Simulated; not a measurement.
Consider the substitution at a C–C bond: `BC(=C)C[SiH3]` + `O[SiH2]F` → `BC(=C)O[SiH2]F` + `C[SiH3]`.

Isolated molecules relaxed with PBE0-D4/def2-TZVP; ΔE leaves out vibrations. CBS: MP2 limit from def2 TZ/QZ plus the TZ coupled-cluster correction, frozen cores. This one scheme is used for every species. Functionals use def2-TZVPP. B3LYP here is the variant with VWN-RPA as its local correlation; programs differ in this. One conformer a species, not always the lowest.

```tsv
level	ΔE (kcal/mol)	difference from CCSD(T)/CBS
PBE-D4	5.7	-2.6
r2SCAN-D4	5.3	-3.0
B3LYP-D4	5.6	-2.7
ωB97M-V	6.6	-1.7
PBE	5.2	-3.1
PBE0	6.1	-2.2
B3LYP	4.8	-3.5
HF/def2-TZVPP	5.7	-2.6
SCS-MP2/def2-TZVPP	8.6	0.3
CCSD/def2-TZVPP	7.7	-0.6
CCSD(T)/CBS	8.3	0
```

Largest T1 diagnostic among the species: 0.012.

In def2-TZVPP, CCSD(T) changes the Hartree–Fock value by +2.0 kcal/mol (the triples alone add +0.0 kcal/mol) and MP2 changes it by +4.0 kcal/mol. The D4 term adds +0.8 kcal/mol with B3LYP and +0.4 kcal/mol with PBE0; it sums over pairs of atoms, weighted by their polarisabilities, and B3LYP, whose exchange is more repulsive, gets the larger term.

CCSD(T)/CBS has its own doubt, a few kJ/mol and more with outer-core shells, so smaller differences from it don't rank the levels.

Wall-clock times of runs on species here (6 to 14 atoms): PBE0-D4/def2-TZVPP single point (4 runs), 0.7 to 2.9 s each; CCSD(T)/def2-TZVPP single point (4 runs), 3.9 s to 3.8 min each. They ran on 2 to 4 threads of Arm Neoverse V2 or Intel Xeon 6975P-C (where recorded). Some hosts were shared, and the program was a development build.
